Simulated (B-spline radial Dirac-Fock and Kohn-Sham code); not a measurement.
Form factor and incoherent scattering function of Lr³²⁺

System: Lr³²⁺, configuration [Xe] 4f14 5d3.

The run's input, task.json:

```json
{"items": [{
  "Z": 103,
  "q": 32,
  "cfg": [[1, 0, 2], [2, 0, 2], [2, 1, 6], [3, 0, 2], [3, 1, 6], [3, 2, 10], [4, 0, 2], [4, 1, 6], [4, 2, 10], [4, 3, 14], [5, 0, 2], [5, 1, 6], [5, 2, 3]],
  "A": 266,
  "rrms": 5.9465,
  "do": ["scatter"],
  "s": [0.0, 0.05, 0.1, 0.15, 0.2, 0.25, 0.3, 0.35, 0.4, 0.45, 0.5, 0.6, 0.7, 0.8, 0.9, 1.0, 1.1, 1.2, 1.4, 1.6, 1.8, 2.0, 2.5, 3.0, 3.5, 4.0, 5.0, 6.0],
  "pz": [0, 0.1, 0.2, 0.3, 0.4, 0.5, 0.6, 0.8, 1.0, 1.2, 1.4, 1.6, 1.8, 2.0, 2.5, 3.0, 4.0, 5.0, 7.0, 10.0, 15.0, 20.0, 30.0, 40.0, 60.0, 100.0],
  "hv_scatter": [5000, 10000, 17479.3, 50000, 100000, 200000, 500000, 1000000]
}]}
```

Run with: `python xray_run.py task.json out`

The computed values come from a B-spline atomic structure program: Dirac-Fock densities. f₀ is the Fourier transform of the spherical electron density, S the Waller-Hartree incoherent function, and s = sin θ/λ. The electron scattering factor follows from the Mott-Bethe formula f_e = 0.023934 Å⁻¹·(Z − f₀)/s².

| s (Å⁻¹) | f₀ | S | f_e (Å) |
| --- | --- | --- | --- |
| 0 | 71.000 | 0.000 | – |
| 0.05 | 70.866 | 0.112 | 307.642 |
| 0.1 | 70.465 | 0.444 | 77.869 |
| 0.15 | 69.808 | 0.981 | 35.308 |
| 0.2 | 68.907 | 1.702 | 20.400 |
| 0.25 | 67.782 | 2.580 | 13.487 |
| 0.3 | 66.455 | 3.585 | 9.718 |
| 0.35 | 64.954 | 4.686 | 7.434 |
| 0.4 | 63.304 | 5.855 | 5.938 |
| 0.45 | 61.537 | 7.066 | 4.901 |
| 0.5 | 59.680 | 8.299 | 4.147 |
| 0.6 | 55.810 | 10.773 | 3.137 |
| 0.7 | 51.897 | 13.204 | 2.496 |
| 0.8 | 48.098 | 15.564 | 2.053 |
| 0.9 | 44.522 | 17.842 | 1.728 |
| 1 | 41.228 | 20.024 | 1.478 |
| 1.1 | 38.235 | 22.091 | 1.281 |
| 1.2 | 35.534 | 24.026 | 1.121 |
| 1.4 | 30.898 | 27.485 | 0.880 |
| 1.6 | 27.080 | 30.475 | 0.710 |
| 1.8 | 23.895 | 33.150 | 0.584 |
| 2 | 21.242 | 35.626 | 0.489 |
| 2.5 | 16.589 | 41.220 | 0.331 |
| 3 | 13.954 | 46.058 | 0.237 |
| 3.5 | 12.218 | 50.015 | 0.177 |
| 4 | 10.717 | 53.086 | 0.138 |
| 5 | 8.040 | 57.368 | 0.091 |
| 6 | 6.218 | 60.303 | 0.064 |

f₀ starts at the number of electrons, 71, and has fallen to half at s ≈ 1.20 Å⁻¹. The sum of ⟨r²⟩ over the electrons is 7.310 bohr². For an ion f_e diverges as s goes to zero, because of the net charge.
